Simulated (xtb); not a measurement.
Input for xtb:
```
$ xtb mol.xyz --gfn 1 --chrg 1 --grad --json

# file mol.xyz
11

C      1.13626145     0.51800927    -0.17136574
N      0.11223500    -0.53475827    -0.00839106
C     -1.24753940     0.01218899     0.17968525
H      2.12079925     0.07512594    -0.30685866
H      0.90342083     1.13036038    -1.04048709
H      1.15583745     1.15586555     0.71028992
H      0.35547925    -1.11851683     0.80222890
H      0.11904322    -1.14240726    -0.83770577
H     -1.97014570    -0.79293439     0.29559530
H     -1.27499751     0.64006506     1.06826740
H     -1.52741413     0.61455989    -0.68250961
```

Problem. What is the computed HOMO-LUMO gap (xtb with GFN1-xTB)?

Solution. 9.67 eV

Problem. Give the total energy at the level GFN1-xTB.

Solution. -11.2914 Eh

Problem. What Mulliken charges in atom order does GFN1-xTB give?

Solution. C1 0.03, N2 -0.16, C3 0.03, H4 0.09, H5 0.09, H6 0.09, H7 0.28, H8 0.28, H9 0.09, H10 0.09, H11 0.09
